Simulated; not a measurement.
The structure below was handed to an optimiser as a first guess. TaO2Cl, start shape: pyramidal, angles summing to 284°.

```xyz
4

Ta     0.0611     0.1058     0.8926
O      1.8028     0.1058    -0.1957
O     -0.8098     1.6142    -0.1957
Cl    -1.0541    -1.8258    -0.5011
```
Charge 0, spin multiplicity 1.

Does this structure survive relaxation with PBE-D3(BJ)/def2-TZVP with def2 ECPs, restricted, and what comes out?

After 8 energy evaluations the energy has fallen by 94.4 kcal/mol and the intended bonds are there, in a shape that is pyramidal, angles summing to 322°. The end point (Cs): minimum.

Final distances Ta1–O2 1.745 Å, Ta1–O3 1.745 Å, Ta1–Cl4 2.319 Å; angles at Ta1 105, 108, 108°.

Spin–orbit coupling is left out, which matters for heavy atoms. Bonds are judged by distance (1.2 times the sum of covalent radii, 1.32 for bridging hydrogen, 1.5 where pieces are held stiffly; atoms across a flat four-ring of two O, N, S or halogen bridges, and doubly bridged s-block atoms, are not joined).
